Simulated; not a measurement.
The numbers below are computed, except where a source is named.
The berkelium ion Bk4+, 93 electrons, occupied as [Rn] 5f7 (the NIST ground configuration).

Level of theory: Dirac Kohn-Sham, PBE, spin-unpolarised, spherical densities, finite nucleus; open shells fill j = l - 1/2 first; Fermi nuclear charge, rms radius 5.82 fm (estimated from 0.836 A^(1/3) + 0.57 fm) (a radial shooting solver on a logarithmic mesh with Libxc functionals).

Energy parts (eV):
total: -876104.42
kinetic: 1104705.10
electron-nucleus: -2286616.18
Hartree: 320151.34
exchange-correlation: -14344.68

Orbitals (lengths in bohr, moments of r in powers of bohr; r(90%) holds 90 % of the orbital's charge):
| orbital | occ. | eigenvalue (eV) | r(90%) | <1/r> | <r^2> | <r^4> | small-component weight |
|---|---|---|---|---|---|---|---|
| 1s1/2 | 2 | -131744.1 | 0.0235 | 135.0 | 0.0002249 | 1.474e-07 | 1.44e-01 |
| 2s1/2 | 2 | -25149.79 | 0.0827 | 34.58 | 0.003282 | 0.00001943 | 3.44e-02 |
| 2p1/2 | 2 | -24330.08 | 0.0712 | 34.60 | 0.002229 | 0.00001089 | 3.46e-02 |
| 2p3/2 | 4 | -19334.11 | 0.0857 | 24.24 | 0.003388 | 0.00002260 | 2.86e-02 |
| 3s1/2 | 2 | -6489.072 | 0.201 | 12.50 | 0.02127 | 0.0006895 | 1.19e-02 |
| 3p1/2 | 2 | -6107.602 | 0.193 | 12.43 | 0.01897 | 0.0005773 | 1.19e-02 |
| 3p3/2 | 4 | -4940.567 | 0.220 | 9.677 | 0.02503 | 0.0009810 | 1.01e-02 |
| 3d3/2 | 4 | -4335.363 | 0.196 | 9.581 | 0.01865 | 0.0006120 | 9.99e-03 |
| 3d5/2 | 6 | -4106.032 | 0.203 | 9.058 | 0.02024 | 0.0007098 | 9.56e-03 |
| 4s1/2 | 2 | -1736.748 | 0.421 | 5.367 | 0.09752 | 0.01361 | 4.41e-03 |
| 4p1/2 | 2 | -1560.488 | 0.422 | 5.262 | 0.09650 | 0.01364 | 4.31e-03 |
| 4p3/2 | 4 | -1248.122 | 0.474 | 4.319 | 0.1228 | 0.02190 | 3.62e-03 |
| 4d3/2 | 4 | -967.8671 | 0.478 | 4.144 | 0.1205 | 0.02226 | 3.41e-03 |
| 4d5/2 | 6 | -911.5172 | 0.494 | 3.960 | 0.1286 | 0.02527 | 3.25e-03 |
| 4f5/2 | 6 | -542.4509 | 0.491 | 3.713 | 0.1185 | 0.02459 | 2.91e-03 |
| 4f7/2 | 8 | -527.1178 | 0.499 | 3.644 | 0.1223 | 0.02612 | 2.84e-03 |
| 5s1/2 | 2 | -428.8642 | 0.848 | 2.421 | 0.4050 | 0.2291 | 1.49e-03 |
| 5p1/2 | 2 | -357.3837 | 0.883 | 2.311 | 0.4339 | 0.2675 | 1.39e-03 |
| 5p3/2 | 4 | -278.6840 | 0.996 | 1.955 | 0.5516 | 0.4329 | 1.14e-03 |
| 5d3/2 | 4 | -173.4675 | 1.12 | 1.738 | 0.6746 | 0.6812 | 9.38e-04 |
| 5d5/2 | 6 | -161.6746 | 1.16 | 1.666 | 0.7229 | 0.7836 | 8.84e-04 |
| 6s1/2 | 2 | -96.6089 | 1.84 | 1.035 | 1.884 | 5.023 | 3.80e-04 |
| 6p1/2 | 2 | -74.6849 | 2.04 | 0.9309 | 2.280 | 7.513 | 3.14e-04 |
| 6p3/2 | 4 | -60.7971 | 2.34 | 0.7882 | 3.001 | 13.01 | 2.39e-04 |
| 5f5/2 | 6 | -47.8369 | 1.73 | 1.189 | 1.454 | 3.958 | 4.81e-04 |
| 5f7/2 | 1 | -46.1606 | 1.77 | 1.161 | 1.525 | 4.372 | 4.61e-04 |

The highest occupied level is 5f7/2 at -46.161 eV. Summed over all electrons, <r^2> = 45.73 bohr^2, which gives a Langevin (diamagnetic) susceptibility term of -36.2 x 10^-6 cm^3/mol. For comparison, the ionisation energy in NIST's Atomic Spectra Database is 56 eV (theoretical). In exact Kohn-Sham theory the highest level is minus the ionisation energy, but local and semilocal functionals leave it too shallow, through self-interaction and a potential that decays too fast; potentials with the right tail come closer. The electron density at the nucleus is 9.453e+06 e/bohr^3. The density falls to 0.001 e/bohr^3 at r = 3.27 bohr.

Beside tabulated values, note that spin-unpolarised runs miss the spin-polarisation part of the exchange energy of open shells.

The calculation behind this needed 0.21 s (wall time) on one thread (processor not recorded).
